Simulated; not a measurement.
Reactions of `FC1C[CH]1[ZnH]`.

Gas-phase electronic energies from the program, PBE0-D4/def2-TZVP geometries. CCSD(T)/CBS adds triple-zeta CCSD(T) − MP2 to the extrapolated MP2 energy (def2 sets, frozen cores). This one scheme is used for every species, atoms too. For atomizations the MP2-based limit and the directly extrapolated one differ by several kJ/mol either way, and by 10 to 25 for some Ge, Se and Sn compounds, so smaller differences from it don't rank the levels. Functionals use def2-TZVPP. Open shells (•) are unrestricted, without spin–orbit coupling. Spin–orbit coupling would lower the free atoms: a little for C, F. Bonds to Ge, Zn are less sure, by a few kJ/mol each and by 10 to 20 or more in all where they break to atoms, as the def2 sets lack core-valence functions. Scalar relativity is left out up to krypton. One conformer a species, not always the lowest.

```csv
reaction,CCSD/CBS(def2) (kcal/mol),r2SCAN-D4 (kcal/mol),CCSD(T)/CBS(def2) (kcal/mol)
`F[C@H]1C[C@@H]1[ZnH]` → 3 C• + F• + 5 H• + Zn (atom),832.2,857.4,846.2
`F[C@H]1C[C@@H]1[ZnH]` + `CNC=O` → `C[N]([ZnH])C=O` + `FC1CC1`,-11.6,-10.8,-11.5
`F[C@H]1C[C@@H]1[ZnH]` + `CS[CH2][GeH3]` → `CS[CH2][ZnH]` + `F[C@H]1C[C@@H]1[GeH3]`,-1.0,-1.1,-1.0
`F[C@H]1C[C@@H]1[ZnH]` + `N=C(O)O` → `OC(O)=[N][ZnH]` + `FC1CC1`,-13.1,-13.6,-12.9
`F[C@H]1C[C@@H]1[ZnH]` + `CC` → `C[CH2][ZnH]` + `FC1CC1`,4.0,4.2,4.2
`F[C@H]1C[C@@H]1[ZnH]` → `C/C(F)=[CH]\[ZnH]`,-16.8,-17.0,-17.3
`F[C@H]1C[C@@H]1[ZnH]` + `B[S][AlH2]` → `B[S][ZnH]` + `F[C@H]1C[C@@H]1[AlH2]`,-3.2,-3.3,-3.1
`F[C@H]1C[C@@H]1[ZnH]` + H–F → `[F][ZnH]` + `FC1CC1`,-25.8,-26.1,-24.6
`F[C@H]1C[C@@H]1[ZnH]` + H–F → `F[C@H]1C[C@@H]1F` + `[ZnH2]`,19.3,15.8,20.3
`F[C@H]1C[C@@H]1[ZnH]` + `[AlH2][SiH2][GeH3]` → `[AlH2][SiH2][ZnH]` + `F[C@H]1C[C@@H]1[GeH3]`,-4.2,-3.2,-3.9
```

Largest T1 diagnostic: 0.018, for `[F][ZnH]`.

Wall times of runs on species here (2 to 12 atoms): PBE0-D4/def2-TZVPP single point (21 runs), 0.15 to 4.1 s each on 2 to 4 threads; PBE0-D4/def2-TZVP vibrational analysis (19 runs), 1.2 s to 3 min each on 2 to 4 threads, plus one NVIDIA H100 GPU for one of the runs. They ran on various AMD EPYC, Arm Neoverse and Intel Xeon processors (where recorded). Some hosts and some GPUs were shared with other jobs. The program was a development build.
